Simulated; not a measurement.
Compare A (`C=[N][GeH]1[CH2][O]1`) with its isomer B (`C[O][GeH2][C]#N`).

Calculated with an electronic-structure code (gas phase, PBE0-D4/def2-TZVP geometries, no zero-point term in ΔE). CCSD(T)/CBS adds triple-zeta CCSD(T) − MP2 to the extrapolated MP2 energy (def2 sets, frozen cores). Functionals use def2-TZVPP. B3LYP here is the variant with VWN-RPA as its local correlation; programs differ in this. For Ge outer-core shells are correlated without core-valence functions, which leaves a few kJ/mol of doubt a bond. Scalar relativity is left out up to krypton. Each species was taken in one conformer, which may not be the lowest.

(1) Which is lower in electronic energy at CCSD(T)/CBS, and by how much? (An estimate is asked.)

(2) Give E(B) − E(A) in kcal/mol with CCSD/def2-TZVPP, B3LYP, HF/def2-TZVPP, ωB97M-V, PBE-D4, B3LYP-D4, MP2/def2-TZVPP. (An estimate is asked.)

Largest T1 diagnostic: 0.015.

Results:

(1) The program gave: B, by 33.2 kcal/mol.

(2) Computed: CCSD/def2-TZVPP -38.2, B3LYP -33.5, HF/def2-TZVPP -47.8, ωB97M-V -33.7, PBE-D4 -25.1, B3LYP-D4 -32.7, MP2/def2-TZVPP -36.9. None reverses the order clearly.

The D4 term adds +0.9 kcal/mol with B3LYP and +0.4 kcal/mol with PBE0; it sums over pairs of atoms, weighted by their polarisabilities, and B3LYP, whose exchange is more repulsive, gets the larger term. From PBE to PBE0 (25 % exact exchange), in def2-TZVPP and without D4, E(B) − E(A) moves by −3.3 kcal/mol.

Wall times of runs on species here (10 atoms): PBE-D4/def2-TZVPP single point (2 runs), 1.6 to 2.2 s each; B3LYP-D4/def2-TZVPP single point (2 runs), 3.1 to 3.9 s each; PBE0-D4/def2-TZVP relaxation (2 runs), 18 to 28 s each; PBE0-D4/def2-TZVP vibrational analysis, 2.3 min. They ran on 4 threads of Intel Xeon Platinum 8488C (where recorded). Some hosts were shared, and the program was a development build.
